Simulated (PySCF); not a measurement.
Compound: C7H6N2.
Numbering: `[cH:1]1[cH:2][cH:3][n:4]2[cH:5][cH:6][n:7][c:8]2[cH:9]1` (hydrogens: H10 on C1; H11 on C2; H12 on C3; H13 on C5; H14 on C6; H15 on C9)

Structure used (PBE0-D3(BJ)/def2-SVP), in Å, numbered top down from 1:
```xyz
15
C7H6N2 angstrom
C      1.973   -0.537    0.124
C      1.688    0.813   -0.219
C      0.395    1.246   -0.297
N     -0.622    0.369   -0.042
C     -1.983    0.536   -0.051
C     -2.500   -0.701    0.284
N     -1.526   -1.616    0.497
C     -0.388   -0.971    0.300
C      0.952   -1.416    0.380
H      3.012   -0.870    0.183
H      2.495    1.518   -0.424
H      0.109    2.267   -0.554
H     -2.449    1.489   -0.287
H     -3.555   -0.959    0.378
H      1.125   -2.459    0.646
```

Computed with PySCF 2.14.0, density-fitted response routines, TDDFT wB97X-D/def2-SVPD, vertical, gas phase, core orbitals frozen in the response.

Ground-to-excited transition dipoles (e·a0, same axes as the geometry; the sign carries no meaning), for the states with f of 0.002 or more among the lowest 9:

| state | E (eV) | μx | μy | μz |
| --- | --- | --- | --- | --- |
| S1 | 4.437 | -0.603 | -0.542 | 0.156 |
| S2 | 5.038 | 0.167 | 0.240 | -0.067 |
| S4 | 6.139 | -1.897 | 0.707 | -0.134 |
| S5 | 6.287 | -0.004 | -0.040 | -0.152 |
| S6 | 6.504 | -1.097 | -0.459 | 0.148 |
| S8 | 6.992 | -0.006 | -0.066 | -0.255 |
| S9 | 7.109 | -0.006 | -0.074 | -0.293 |

(1) Work out the oscillator strengths.

(2) The point group is Cs. Which irreducible representation does each state belong to?

(3) Which bond between heavy atoms lies closest to the direction of the S4 transition dipole?

(4) What angle do the transition dipoles of S1 and S9 make?

(5) What peak molar absorption coefficient would the strongest computed level give as a lone Gaussian band 0.3 eV wide at half height?

Answers

(1) f = (2/3) ΔE |μ|² with ΔE in hartree (27.2114 eV).

| state | \|μ\|² (au) | \|μ\| (D) | f |
| --- | --- | --- | --- |
| S1 | 0.681 | 2.10 | 0.074 |
| S2 | 0.090 | 0.76 | 0.011 |
| S4 | 4.115 | 5.16 | 0.619 |
| S5 | 0.025 | 0.40 | 0.004 |
| S6 | 1.436 | 3.05 | 0.229 |
| S8 | 0.069 | 0.67 | 0.012 |
| S9 | 0.091 | 0.77 | 0.016 |

(2) From a totally symmetric ground state, an allowed state transforms like the component of the dipole operator along its μ. Polarised normal to the mirror plane, so A″: S5, S8 and S9. Polarised in the mirror plane, so A′: S1, S2, S4 and S6.

(3) C2–C3 and C8–C9, at 2° from it; next N4–C5 at 14°.

(4) |cos θ| = |μa·μb| / (|μa| |μb|) = 0.01, so θ ≈ 89° (taken between 0 and 90°, since the signs are arbitrary).

(5) ε(max) = 2.175×10⁸ f / FWHM, with the width in cm⁻¹. S4: 2.175×10⁸ × 0.6190 / 2420 ≈ 56000 L mol⁻¹ cm⁻¹.

The vertical ionisation energy (ΔSCF) is 8.03 eV, 0.92 eV above S9.

The TDDFT wB97X-D/def2-SVPD run behind this (15 atoms in its input) took 2.5 min of wall time on one thread (processor not recorded).
